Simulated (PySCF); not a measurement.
C$_{3}$H$_{11}$AlO, charge -1, doublet, at the geometry of the source list (a state made from the parent by changing its charge; the spin is typed, not shown lowest) (in this run its highest filled SCF level lies above zero, so its values depend strongly on the basis, on diffuse functions most of all). Base run: PySCF with B3LYP/STO-3G.

Geometry (Å):
```xyz
16

Al     0.1096    -0.1183    -0.0992
C      1.1141     1.3992    -0.9556
H      1.8029     1.0108    -1.7134
H      1.7421     1.9575    -0.2521
H      0.4981     2.1444    -1.4753
C      1.0796    -1.1256     1.3395
H      1.4332    -0.5029     2.1709
H      1.9728    -1.6207     0.9449
H      0.4739    -1.9207     1.7884
C     -1.3355    -1.0511    -1.1394
H     -1.9627    -0.3892    -1.7507
H     -2.0202    -1.6400    -0.5191
H     -0.8951    -1.7639    -1.8442
O     -1.1256     0.9459     1.0383
H     -2.0779     0.9752     0.9198
H     -0.8093     1.6993     1.5473
```
Charge -1, spin multiplicity 2.
Orbitals are unrestricted.
All else is at PySCF's defaults.

Each row names what was changed in the base input (with any setting that the change needs).

```
change                                    E (Eh)  HOMO (eV)  <S^2>  core-seconds (rough)                outcome
------------------------------------  ----------  ---------  -----  --------------------  ---------------------
base                                  -432.94353      11.62  0.753                     6              converged
functional = mn15                     -431.08899      11.17  0.755                    10              converged
functional = revpbe                   -432.82546      12.19  0.752                     6              converged
functional = tpssh                    -432.99554      11.83  0.754                    10              converged
functional = blyp; dispersion = d3bj  -432.79354      12.26  0.752                     6              converged
functional = hse06                    -432.63331      11.94  0.754                    20              converged
functional = wb97m_v                           -          -      -                     -  cut at the time limit
functional = pbe                      -432.51627      12.23  0.752                     7              converged
functional = x3lyp                    -432.79898      11.63  0.753                     7              converged
functional = b3lyp5                   -432.75478      11.71  0.753                     7              converged
functional = pw6b95                   -433.39613      11.37  0.753                    10              converged
functional = blyp                     -432.77087      12.26  0.752                     6              converged
functional = lc_wpbe                  -432.71710       9.38  0.756                    10              converged
```

Absolute energies of different levels of theory aren't comparable as measures of quality.

Open shells are given as the SCF converged; they aren't shown to be the lowest states, and a large step between rows can be another state.
